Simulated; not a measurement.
Two isomers of C2H6FNSi: A = `C[Si@@H]1N[C@H]1F`, B = `N=CC(F)[SiH3]`.

Calculated with an electronic-structure code (gas phase, PBE0-D4/def2-TZVP geometries, no zero-point term in ΔE). CCSD(T)/CBS is the MP2 limit (def2-TZVPP, def2-QZVPP) plus CCSD(T) − MP2 in def2-TZVPP, frozen cores. Functionals use def2-TZVPP. B3LYP here is the variant with VWN-RPA as its local correlation; programs differ in this. One conformer a species, not always the lowest.

**Question.** Which isomer does CCSD(T)/CBS put lower? Give the gap. (Best estimate.)

**Answer.** The program gave: A, by 52.8 kJ/mol.

**Question.** Give E(B) − E(A) in kJ/mol with CCSD(T)/def2-TZVPP, BLYP-D4, B3LYP-D4, B2PLYP, r2SCAN-D4, CCSD(T)/def2-SVP, PBE-D4. (An estimate is asked.)

**Answer.** The calculation gave: CCSD(T)/def2-TZVPP 45.5, BLYP-D4 40.1, B3LYP-D4 47.1, B2PLYP 50.8, r2SCAN-D4 65.0, CCSD(T)/def2-SVP 20.5, PBE-D4 63.6. None reverses the order clearly.

**Question.** Does the order hold for the free energy at 298.15 K (harmonic terms from PBE0-D4)? (An estimate is asked.)

**Answer.** The calculation gave: Yes: G(B) − G(A) = +41.2 kJ/mol, for one conformer each.

Largest T1 diagnostic: 0.013.

At CCSD(T), def2-SVP lies −32.3 kJ/mol from the extrapolated value and def2-TZVPP −7.3 kJ/mol. Leaving LDA and LC-ωPBE aside and taking each functional with its dispersion term where it has one, the values, not all of them listed here, spread over 29.5 kJ/mol, from BLYP-D4 to r2SCAN0-D4. LDA lies +23.7 kJ/mol from PBE without D4.

Wall-clock times of runs on species here (11 atoms): BLYP-D4/def2-TZVPP single point (2 runs), 1.1 to 1.8 s each; r2SCAN-D4/def2-TZVPP single point (2 runs), 2 to 3.6 s each; CCSD(T)/def2-SVP single point (2 runs), 2.3 to 4.7 s each; PBE0-D4/def2-TZVP vibrational analysis (2 runs), 78 s to 2.4 min each. They ran on 4 threads of Arm Neoverse V2 or Intel Xeon Platinum 8581C. The hosts were shared with other jobs. The program was a development build.
